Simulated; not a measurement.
Consider the homolysis of the Ga–O bond: `CC(C)[O][GaH][Cl]` → `[Cl][GaH]`• + `CC(C)[O]`•.

Computed with an electronic-structure code on PBE0-D4/def2-TZVP structures; ΔE is electronic, products minus reactants. CCSD(T)/CBS is the MP2 limit (def2-TZVPP, def2-QZVPP) plus CCSD(T) − MP2 in def2-TZVPP, frozen cores. Open shells (•) are unrestricted, without spin–orbit coupling. For Ga outer-core shells are correlated without core-valence functions, which leaves a few kJ/mol of doubt a bond. Scalar relativity is left out up to krypton. One conformer a species, not always the lowest.

```csv
level,ΔE (eV)
CCSD/def2-TZVPP,4.17
HF/CBS(def2),2.73
```

What does CCSD(T)/CBS give? (Estimate.)

The calculation gave: +4.45 eV. The listed levels differ from it by -0.28, -1.72 eV.

Largest T1 diagnostic among the species: 0.017.

In def2-TZVPP, CCSD(T) changes the Hartree–Fock value by +1.57 eV (the triples alone add +0.13 eV) and MP2 changes it by +2.00 eV; breaking electron pairs costs correlation energy, which Hartree–Fock lacks. From PBE to PBE0 (25 % exact exchange), in def2-TZVPP and without D4, ΔE moves by +0.03 eV. The D4 term adds +0.24 eV with B3LYP and +0.14 eV with PBE0; it sums over pairs of atoms, weighted by their polarisabilities, and B3LYP, whose exchange is more repulsive, gets the larger term.

B3LYP here is the variant with VWN-RPA as its local correlation; programs differ in this.

CCSD(T)/CBS has its own doubt, a few kJ/mol and more with outer-core shells, so smaller differences from it don't rank the levels.

Wall-clock times of runs on species here (3 to 14 atoms): PBE0-D4/def2-TZVPP single point (3 runs), 3.1 to 8.5 s each on 2 to 4 threads, plus one NVIDIA H100 GPU for one of the runs; PBE0-D4/def2-TZVP vibrational analysis (2 runs), 29 s to 1.7 min each on 2 to 4 threads. The processor was AMD EPYC 7R13 (where recorded). Some hosts and some GPUs were shared with other jobs. The program was a development build.
